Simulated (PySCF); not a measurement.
Level of theory: PBE-D3(BJ)/def2-TZVP (PySCF). All species are isolated molecules in the gas phase. 

Reference species (SMILES): `C#COC` (neutral, multiplicity 1).

```yaml
dipole_moment: 2.01 D
```

Changed species: `CC(=O)C#C` (whole molecule; the reference has whole molecule).

Give the shifts of the dipole moment.

the dipole moment rises by 0.95 D, to 2.96 D.
